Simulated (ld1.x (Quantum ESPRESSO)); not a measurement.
# Scattering properties, PAW potential for thulium

| Quantity | Value |
| --- | --- |
| Element | Tm |
| Generator | ld1.x (Quantum ESPRESSO) 7.5 |
| Type | PAW |
| Functional | PBE |
| Relativity | scalar-relativistic |
| Frozen core | [Xe] |
| Valence charge | 15 |
| Reference configuration | 4f12 5d0 6s0 6p0 (charge +3) |
| Partial waves | 6s (bound, empty): rcut 1.65, rcutus 2.25 bohr; 6s channel at -0.6 Ry: rcut 1.65, rcutus 2.25 bohr; 6p (bound, empty): rcut 2.10, rcutus 2.55 bohr; 6p channel at -0.65 Ry: rcut 2.10, rcutus 2.55 bohr; 5d (bound, empty): rcut 2.00, rcutus 2.75 bohr; 5d channel at 2.65 Ry: rcut 2.00, rcutus 2.75 bohr; 4f (bound): rcut 0.60, rcutus 0.75 bohr; 4f channel at -0.75 Ry: rcut 0.60, rcutus 0.75 bohr |
| Local potential | all-electron potential smoothed inside 0.70 bohr (lloc = -1) |
| Core correction | Bessel-smoothed model core inside 0.70 bohr |
| Augmentation charge | BESSEL, radius 0.70 bohr |

The phase is arctan(r·u′/u) with u = r·R(r), unwrapped; energies in Ry, scanned from -5 to 5 Ry. A pole is an energy at which the radial function vanishes at the test radius. The pseudo phase is shifted by a multiple of π to meet the all-electron one at the reference energy, and phase errors are pseudo minus all-electron; the curves can meet again beyond the range given. Levels narrower than the energy grid can be missing from the lists of poles.

A narrow feature of the pseudo curve, probably an extra level, lies near -0.54 Ry in the p channel; the grid steps over it, so the window and error are not given (n/a).

```csv
channel,radius (bohr),reference energy (Ry),"poles, all-electron","poles, pseudo",unbroken range about the reference energy with phases within 0.05 rad,phase error 1 Ry above the reference energy (rad)
s,3.00,-1.76,-0.02,-0.05,below 1.3,-0.000
p,3.00,-1.31,"-4.07, 1.30","-2.15, 0.78, 2.22",n/a,n/a
d,3.00,-1.84,"-1.41, 3.62","-1.43, -0.23, 3.62",below -0.7,-0.032
f,3.00,-2.63,"-2.62, 1.43","-2.62, 1.43",the whole range,+0.000
```

The ghost test of this file was not conclusive. Its overlap operator is not positive definite in a basis up to 400 Ry (lowest eigenvalue s -0.38, p -0.78), so the file is unfit for use: the generalised eigenproblem breaks down once the basis is large enough, and its test numbers describe a broken file.

Phases in the p channel:

| E (Ry) | all-electron | pseudo |
| --- | --- | --- |
| -5.00 | 1.353 | 1.377 |
| -4.74 | 1.329 | 1.369 |
| -4.48 | 1.275 | 1.359 |
| -4.22 | 0.571 | 1.347 |
| -3.96 | -1.676 | 1.334 |
| -3.70 | -1.751 | 1.318 |
| -3.44 | -1.787 | 1.299 |
| -3.18 | -1.817 | 1.275 |
| -2.92 | -1.848 | 1.243 |
| -2.66 | -1.885 | 1.197 |
| -2.40 | -1.932 | 1.109 |
| -2.14 | -1.997 | -1.702 |
| -1.88 | -2.097 | -2.067 |
| -1.62 | -2.264 | -2.258 |
| -1.36 | -2.583 | -2.583 |
| -1.10 | -3.175 | -3.172 |
| -0.84 | -3.817 | -3.814 |
| -0.58 | -4.186 | -4.184 |
| -0.32 | -4.377 | -4.390 |
| -0.06 | -4.488 | -4.505 |
| 0.20 | -4.560 | -4.584 |
| 0.46 | -4.611 | -4.645 |
| 0.72 | -4.649 | -4.700 |
| 0.98 | -4.680 | -4.767 |
| 1.24 | -4.707 | -4.923 |
| 1.50 | -4.730 | -7.272 |
| 1.76 | -4.752 | -7.742 |
| 2.02 | -4.773 | -7.821 |
| 2.28 | -4.795 | -7.863 |
| 2.54 | -4.818 | -7.894 |
| 2.80 | -4.843 | -7.922 |
| 3.06 | -4.872 | -7.950 |
| 3.32 | -4.909 | -7.979 |
| 3.58 | -4.957 | -8.013 |
| 3.84 | -5.026 | -8.054 |
| 4.10 | -5.135 | -8.109 |
| 4.36 | -5.334 | -8.187 |
| 4.62 | -5.760 | -8.312 |
| 4.88 | -6.529 | -8.541 |

Run time: the run behind this needed 9.4 s on one thread (processor not recorded).
